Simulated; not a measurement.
Values are calculated unless marked as measured or tabulated.
Effect of the nuclear size on neutral radium, [Rn] 7s2. Level of theory: Dirac Kohn-Sham, relativistic LDA (MacDonald-Vosko exchange, VWN5 correlation), spin-unpolarised, spherical densities, finite nucleus; Fermi nuclear charge, rms radius 5.7211 fm (a radial shooting solver on a logarithmic mesh with Libxc functionals). The rms radius is varied about that value; shifts are against it.

rms radius (fm),total energy shift (eV),density at nucleus (e/bohr^3),1s1/2 shift (meV),2s1/2 shift (meV),5p1/2 shift (meV),6s1/2 shift (meV),6p1/2 shift (meV),7s1/2 shift (meV),7p1/2 (empty) shift (meV)
4.7485,-76.1,4.794e+06,-29700,-4790,0.827,-10.7,1.72,-0.566,0.571
5.3435,-30.4,4.514e+06,-11800,-1910,0.326,-4.26,0.687,-0.226,0.228
5.7211,0,4.359e+06,0.000,0.000,0.000,0.000,0.000,0.000,0.000
6.2532,44.5,4.166e+06,17300,2800,-0.469,6.23,-1.00,0.331,-0.334
6.9569,106,3.944e+06,41400,6680,-1.10,14.9,-2.40,0.789,-0.797

Slopes of the eigenvalues against <r^2> in GHz/fm^2, as finite differences over the two radii next to the reference (eigenvalue slopes, not the field-shift constants of lines): 1s1/2 669000, 2s1/2 108000, 5p1/2 -18.2, 6s1/2 240, 6p1/2 -38.8, 7s1/2 12.8, 7p1/2 (empty) -12.9.

Run times: 5 timed runs behind this took 0.25 s of wall time each, on one thread (processor not recorded).
